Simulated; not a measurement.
The numbers below are computed, except where a source is named.
Problem. Bk95+, 2 electrons, occupied as [He] (the NIST ground configuration). Level of theory: scalar-relativistic Kohn-Sham, PBE, spin-polarised, spherical densities, point nucleus (a radial shooting solver on a logarithmic mesh with Libxc functionals). Some entries of the table are withheld. Estimate them.

orbital,occ.,eigenvalue (eV),<r^2> (bohr^2),r(max) (bohr)
1s,2,(1),0.0002215,(2)
2s,0,-37798.82,0.003060,0.04318
2p,0,(3),(4),0.03701

Solution. 
(1) 1s eigenvalue (eV): -147188.8
(2) 1s r(max) (bohr): 0.007315
(3) 2p eigenvalue (eV): -33230.35
(4) 2p <r^2> (bohr^2): 0.002728

Cost: the run behind this took 0.05 s on one thread (processor not recorded).
